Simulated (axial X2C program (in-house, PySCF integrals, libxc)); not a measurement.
**Density and ELF of ThH⁺**

Calculated with an axial X2C code built on PySCF integrals. Spin-free means the one-electron spin-free X2C Hamiltonian. Basis: Th dyall-v3z [15s17p12d8f5g], H dyall-v3z [6s2p1d] (cores contracted in-house); Gaussian nuclei, density fitting, unrestricted open shells. Masses: Th 232.038 u, H 1.008 u.

PBE0, scalar-relativistic, state M_S = 1, Λ = 2 (beyond evenly filled blocks: σα, δ+α); Th at z = 0, H at z = 1.988 Å.

The maps cover the half plane through the axis: z from -2.4 to 4.2 Å along the bond, ρ from 0.15 to 2.25 Å away from it.

log10 of the density in e/bohr³:

```
 ρ\z  -2.4  -1.8  -1.2  -0.6   0.0   0.6   1.2   1.8   2.4   3.0   3.6   4.2
0.15  -3.2  -2.3  -1.2  -0.1   2.1  -0.1  -0.9  -0.7  -1.2  -2.2  -3.2  -4.2
0.45  -3.3  -2.4  -1.3  -0.4   0.5  -0.4  -1.1  -1.1  -1.4  -2.3  -3.3  -4.2
0.75  -3.4  -2.6  -1.6  -0.8  -0.4  -0.8  -1.5  -1.5  -1.8  -2.6  -3.5  -4.4
1.05  -3.5  -2.8  -1.9  -1.2  -0.9  -1.3  -1.9  -1.9  -2.2  -2.9  -3.7  -4.5
1.35  -3.6  -2.9  -2.2  -1.6  -1.4  -1.7  -2.3  -2.4  -2.6  -3.2  -3.9  -4.7
1.65  -3.8  -3.1  -2.5  -2.0  -1.8  -2.1  -2.6  -2.8  -3.1  -3.6  -4.2  -5.0
1.95  -3.9  -3.3  -2.7  -2.3  -2.2  -2.4  -2.9  -3.2  -3.5  -3.9  -4.6  -5.3
2.25  -4.1  -3.5  -3.0  -2.6  -2.5  -2.7  -3.1  -3.5  -3.9  -4.3  -4.9  -5.6
```

Electron localisation function (collinear form, no current term, damped to 0 at low density):

```
 ρ\z  -2.4  -1.8  -1.2  -0.6   0.0   0.6   1.2   1.8   2.4   3.0   3.6   4.2
0.15  0.07  0.35  0.77  0.35  0.63  0.35  0.70  1.00  1.00  1.00  0.59  0.00
0.45  0.04  0.19  0.62  0.41  0.65  0.41  0.52  1.00  1.00  1.00  0.44  0.00
0.75  0.02  0.07  0.33  0.65  0.39  0.61  0.23  0.99  1.00  0.99  0.20  0.00
1.05  0.01  0.04  0.15  0.54  0.67  0.45  0.06  0.90  0.99  0.93  0.05  0.00
1.35  0.01  0.04  0.14  0.45  0.61  0.29  0.03  0.45  0.88  0.52  0.01  0.00
1.65  0.01  0.07  0.24  0.53  0.65  0.36  0.03  0.09  0.31  0.07  0.00  0.00
1.95  0.01  0.10  0.36  0.64  0.73  0.51  0.07  0.03  0.03  0.00  0.00  0.00
2.25  0.00  0.08  0.39  0.67  0.76  0.57  0.12  0.01  0.00  0.00  0.00  0.00
```

Axial spin density in 10⁻³ e/bohr³:

```
 ρ\z  -2.4  -1.8  -1.2  -0.6   0.0   0.6  1.2   1.8   2.4   3.0  3.6  4.2
0.15   0.0   0.0   3.9   8.6  42.2   2.8  4.8  -0.4  -0.9  -0.1  0.0  0.0
0.45   0.0   0.0   1.6  12.7  16.6   2.8  1.8  -0.3  -0.5  -0.1  0.0  0.0
0.75   0.1   0.1   1.4  14.0   3.9  -2.2  0.0  -0.2  -0.2  -0.1  0.0  0.0
1.05   0.1   0.4   2.6  14.9  17.5   3.5  0.4  -0.1  -0.1   0.0  0.0  0.0
1.35   0.1   0.6   3.1  12.3  17.0   6.5  1.1   0.1   0.0   0.0  0.0  0.0
1.65   0.1   0.6   2.6   8.2  11.0   5.4  1.3   0.2   0.0   0.0  0.0  0.0
1.95   0.1   0.5   1.8   4.6   6.0   3.4  1.0   0.2   0.0   0.0  0.0  0.0
2.25   0.1   0.3   1.1   2.4   3.0   1.9  0.6   0.1   0.0   0.0  0.0  0.0
```

The state is a single determinant with fixed occupations, the lowest that a limited PBE0 search found. Other states lie close and PBE0, whose exact exchange favours high spin, may order them wrongly; the determinant shown need not be the ground state. The nearest other spin-free determinant of the search, M_S = 1, Λ = 1, lies 0.24 eV up at the distance of the search. Without a current term, density functionals place determinants with orbital angular momentum somewhat too high.

Cost: the calculation behind this (2 atoms in its input) needed 18 s of wall time on one thread (processor not recorded).
